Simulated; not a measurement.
A nudged elastic band was laid between two geometries of CH6BN + FH (11 atoms, charge 0, multiplicity 1).

Computed with RKS B3LYP-D4/6-31G* in the program.

```
movable images  : 7
climbing image  : yes
spring          : 5.0 eV/Å²
optimiser       : quadratic models (default)
start path      : through a guess of the saddle point
force threshold : 0.05 eV/Å
iteration limit : 60
end points      : relaxed
```

First end point:

```xyz
11
Properties=species:S:1:pos:R:3
B 0.076 -0.284 0.215
N 0.075 -0.109 1.621
H -0.722 -0.349 2.198
H 0.934 -0.013 2.153
C 1.386 -0.103 -0.629
H 1.573 -0.993 -1.245
H 1.259 0.731 -1.332
H 2.288 0.095 -0.035
H -0.976 -0.556 -0.286
F -0.453 2.476 0.627
H -0.312 1.702 1.157
```

Last end point:

```xyz
11
Properties=species:S:1:pos:R:3
B -0.006 0.613 0.010
N -0.027 0.167 1.658
H -0.141 -0.838 1.786
H 0.838 0.456 2.119
C 1.326 -0.033 -0.609
H 1.344 -1.132 -0.553
H 1.406 0.222 -1.673
H 2.247 0.338 -0.130
H -1.062 0.156 -0.390
F 0.004 2.010 0.101
H -0.801 0.642 2.124
```

**Question.** What changes between the two ends?

**Answer.** Bonds broken: F10–H11. Bonds formed: B1–F10, N2–H11. CH6BN + FH becomes CH7BFN.

**Question.** Give the energies along the band, and the barrier.

**Answer.** The run converged. The highest image is number 3 of 0 to 8, 0.38 eV above the first end and 1.38 eV above the last; the last end lies 1.00 eV below the first. A vibrational analysis at the climbing image gives one clearly imaginary mode, 655i cm⁻¹: a first-order saddle point. The orbitals stay closed-shell, which can raise the energy where a bond breaks towards radicals; this wasn't checked here.

| image | path coordinate (Å) | energy (eV) | F10–H11 (Å) | B1–F10 (Å) | N2–H11 (Å) |
| --- | --- | --- | --- | --- | --- |
| 0 | 0.00 | 0.00 | 0.95 | 2.84 | 1.91 |
| 1 | 0.48 | 0.01 | 0.95 | 2.76 | 1.90 |
| 2 | 0.96 | 0.11 | 0.96 | 2.35 | 1.75 |
| 3 | 1.44 | 0.38 | 1.09 | 1.84 | 1.40 |
| 4 | 1.94 | -0.48 | 1.57 | 1.51 | 1.07 |
| 5 | 2.44 | -0.92 | 2.16 | 1.41 | 1.02 |
| 6 | 2.93 | -0.96 | 2.32 | 1.40 | 1.02 |
| 7 | 3.43 | -0.99 | 2.43 | 1.40 | 1.02 |
| 8 | 3.93 | -1.00 | 2.57 | 1.40 | 1.02 |

**Question.** What is the geometry of the highest image?

**Answer.** 
```xyz
11
Properties=species:S:1:pos:R:3
B -0.016 0.127 0.161
N 0.046 0.056 1.681
H -0.708 -0.420 2.165
H 0.942 -0.163 2.106
C 1.342 0.012 -0.630
H 1.591 -1.050 -0.778
H 1.279 0.462 -1.627
H 2.190 0.476 -0.108
H -1.057 -0.231 -0.307
F -0.297 1.926 0.418
H -0.183 1.403 1.362
```

**Question.** What are the harmonic wavenumbers there?

**Answer.** 655i, 184, 238, 329, 447, 477, 759, 779, 813, 847, 873, 989, 1083, 1147, 1267, 1285, 1390, 1500, 1513, 1649, 1969, 2651, 3024, 3078, 3114, 3532, 3625 cm⁻¹.

Run time: 3 min on 1 thread of Arm Neoverse V2 (shared host), peak memory 0.16 GiB.
